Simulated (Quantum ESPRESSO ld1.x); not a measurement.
The plutonium ion Pu69+, configuration [Ar] 3d7 (the NIST ground configuration).

All-electron calculation, Dirac Kohn-Sham, relativistic LDA (MacDonald-Vosko exchange, VWN5 correlation), spin-unpolarised, spherical densities, point nucleus; open shells fill j = l - 1/2 first. Program: ld1.x of Quantum ESPRESSO 7.5.

Energy parts (hartree):
| part | energy |
|---|---|
| total | -24761.52 |
| kinetic | 31543.98 |
| electron-nucleus | -59288.89 |
| Hartree | 3206.21 |
| exchange-correlation | -222.81 |

Orbitals (lengths in bohr, moments of r in powers of bohr; <r^-3> diverges for s and p1/2):
1s1/2: occ. 2; eigenvalue (hartree) -4636.6356; <1/r> 127.3; <r^4> 1.771e-07
2s1/2: occ. 2; eigenvalue (hartree) -1019.3293; <1/r> 32.45; <r^4> 0.00002332
2p1/2: occ. 2; eigenvalue (hartree) -991.2185; <1/r> 32.26; <r^4> 0.00001325
2p3/2: occ. 4; eigenvalue (hartree) -835.6802; <1/r> 23.39; <r^4> 0.00002556; <r^-3> 38180
3s1/2: occ. 2; eigenvalue (hartree) -379.2583; <1/r> 12.21; <r^4> 0.0007301
3p1/2: occ. 2; eigenvalue (hartree) -367.5047; <1/r> 12.08; <r^4> 0.0006058
3p3/2: occ. 4; eigenvalue (hartree) -328.4816; <1/r> 9.708; <r^4> 0.0009421; <r^-3> 10450
3d3/2: occ. 4; eigenvalue (hartree) -311.6944; <1/r> 9.580; <r^4> 0.0005607; <r^-3> 1888
3d5/2: occ. 3; eigenvalue (hartree) -303.5485; <1/r> 9.110; <r^4> 0.0006353; <r^-3> 1441

The highest occupied level is 3d5/2 at -8260.0 eV. Summed over all electrons, <r^2> = 0.3409 bohr^2, which gives a Langevin (diamagnetic) susceptibility term of -0.27 x 10^-6 cm^3/mol. For comparison, the ionisation energy in NIST's Atomic Spectra Database is 8360 eV (theoretical). In exact Kohn-Sham theory the highest level is minus the ionisation energy; the functional's error, spin-orbit coupling or QED terms that a run lacks, the filling of open shells and the uncertainty of a tabulated value can all part the two. The density falls to 0.001 e/bohr^3 at r = 0.49 bohr.

Beside tabulated values, note that spin-unpolarised runs miss the spin-polarisation part of the exchange energy of open shells.

Time and hardware: the run behind this took 0.86 s on one thread (processor not recorded).
